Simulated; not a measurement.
Spin states of RhN, started linear. Each multiplicity (1, 3, 5, 7) was relaxed separately from this start (or a copy with other small noise):

```xyz
2

Rh     0.0065    -0.0072    -1.0953
N     -0.0065     0.0072     1.0953
```

Charge 0. Energies are electronic, without zero-point terms. Only these multiplicities were tried. The multiplicity alone is fixed; the spatial state is the one that the search reached.

Results with PBE0/def2-TZVP with def2 ECPs (unrestricted):

```json
[
 {"state": "broken-symmetry M_S = 0 state", "ΔE (kcal/mol)": "3.9", "<S²>": "1.01", "point group": "C∞v", "bonding": "same bonds", "Hessian": "minimum"},
 {"state": "triplet", "ΔE (kcal/mol)": "0.0", "<S²>": "2.01", "point group": "C∞v", "bonding": "same bonds", "Hessian": "minimum"},
 {"state": "quintet", "ΔE (kcal/mol)": "8.8", "<S²>": "6.02", "point group": "C∞v", "bonding": "same bonds", "Hessian": "minimum"},
 {"state": "septet", "ΔE (kcal/mol)": "71.3", "<S²>": "12.01", "point group": "C∞v", "bonding": "same bonds", "Hessian": "minimum"}
]
```

- broken-symmetry M_S = 0 state: Bonds (Å): Rh1–N2 1.623.
- triplet: Distances (Å): Rh1–N2 1.615.
- quintet: Bonds (Å): Rh1–N2 1.748.
- septet: Bonds (Å): Rh1–N2 2.201.

Spin–orbit coupling is left out, which matters for heavy atoms.
broken-symmetry M_S = 0 state: With <S²> = 1.01, this M_S = 0 solution mixes singlet and triplet and is not a pure singlet.
